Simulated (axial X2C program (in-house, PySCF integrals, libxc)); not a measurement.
# Spin–orbit effects down a group: molecules with C, PBE0

All values come from calculations with an axial X2C code built on PySCF integrals, spin-free (one-electron X2C) or two-component (2c: spin–orbit coupling with atomic mean-field Coulomb and Gaunt terms, which also bring small scalar terms), in Dyall basis sets with cores contracted in-house; open shells are unrestricted.

Basis sets: C dyall-v3z, Cs dyall-cv3z, Fr dyall-cv3z, H dyall-v3z, K dyall-cv3z, Li dyall-cv3z, Na dyall-cv3z, Rb dyall-cv3z.

```tsv
molecule	spin-free state	Re (Å)	ωe (cm⁻¹)	De (eV)	2c state	Re 2c (Å)	ωe 2c (cm⁻¹)	De 2c (eV)
CH	M_S = 1/2, Λ = 1	1.125	2846.8	3.49	Ω = 1/2	1.125	2846.6	3.49
LiC	M_S = 3/2, Λ = 0	1.876	697.3	2.69	Ω = 3/2	1.876	697.2	2.69
NaC	M_S = 3/2, Λ = 0	2.231	435.1	2.04	Ω = 3/2	2.232	435.0	2.04
KC	M_S = 3/2, Λ = 0	2.515	358.0	2.23	Ω = 3/2	2.515	358.0	2.23
RbC	M_S = 3/2, Λ = 0	2.623	323.5	2.24	Ω = 3/2	2.623	323.6	2.24
CsC	M_S = 3/2, Λ = 0	2.709	310.9	2.45	Ω = 3/2	2.707	311.2	2.45
FrC	M_S = 3/2, Λ = 0	2.777	301.2	2.25	Ω = 3/2	2.767	303.4	2.26
```

Each entry is the lowest single determinant of a limited PBE0 search at one distance. De goes to single-determinant-based atoms at the same level (for ions the charge split of lowest energy) and is withheld (n/a) where an atom does not fit its ground term or J level. Main or longest-lived isotopes. One determinant is a doubtful description, or other states lie close, for CH, LiC, NaC, KC, RbC, CsC, FrC; these need not be ground states, and all values refer to the states named. With several unpaired electrons the Ω given is that of one determinant, not necessarily of the lowest component. Some light 2c atoms are not at their ground J level, so De misses part of their lowering (0.04 eV or less). The functionals have no current term, which raises determinants with orbital currents.

Time and hardware: 14 timed runs behind this (inputs of 2 atoms) needed 0.72 to 12 s of wall time each (median 2.2 s), on one thread of various AMD EPYC and Arm Neoverse processors (where recorded). Some hosts were shared with other jobs, which can slow a run.
